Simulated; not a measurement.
`C[Se][Hf]([Cl])([Cl])[Se]C`, relaxed with RKS PBE0-D4/def2-TZVP from a GFN2-xTB geometry. The force threshold is 0.005 eV/Å; the program also tests the step.

The species carries charge 0 and has multiplicity 1. Hf takes the def2 core potential.

Start:

```xyz
13

C     1.925   -1.147   -0.469
Se    0.539   -1.708    0.858
Hf   -1.074   -0.593   -0.696
Cl   -3.248   -0.654   -0.017
Cl   -0.969   -1.657   -2.707
Se   -0.323    1.792   -0.737
C    -0.785    1.776    1.208
H     2.138   -0.085   -0.340
H     2.821   -1.725   -0.262
H     1.568   -1.359   -1.481
H    -1.793    1.372    1.335
H    -0.750    2.805    1.556
H    -0.049    1.182    1.752
```

Question: By how much does the energy fall, and how many steps does the optimiser take? (Estimate.)

Answer: Computed: 5.34 kcal/mol, in 24 steps, 2 of them rejected.

Question: Which bonds change most? (An estimate is asked.)

Answer: Computed: Hf3–Cl5 from 2.278 to 2.331 Å; Hf3–Cl4 from 2.278 to 2.331 Å; Hf3–Se6 from 2.501 to 2.542 Å; Se2–Hf3 from 2.501 to 2.542 Å.

Question: Give the relaxed structure. (Estimate.)

Answer: Computed: 
```xyz
13

C     2.069   -1.278   -0.457
Se    0.503   -1.862    0.590
Hf   -1.257   -0.688   -0.819
Cl   -3.294   -1.099    0.236
Cl   -1.052   -1.276   -3.065
Se   -0.651    1.776   -0.690
C    -0.828    1.957    1.266
H     2.100   -0.191   -0.503
H     2.943   -1.656    0.070
H     2.030   -1.705   -1.456
H    -1.868    1.830    1.557
H    -0.498    2.965    1.507
H    -0.196    1.227    1.766
```

Wall times of runs on this molecule (13 atoms): PBE0-D4/def2-TZVP relaxation, 99 s; PBE0-D4/def2-TZVP vibrational analysis, 2.3 min. They ran on one NVIDIA H100 GPU, with 4 threads of AMD EPYC 7R13. The hosts and some GPUs were shared, so the times are rough. The program was a development build.
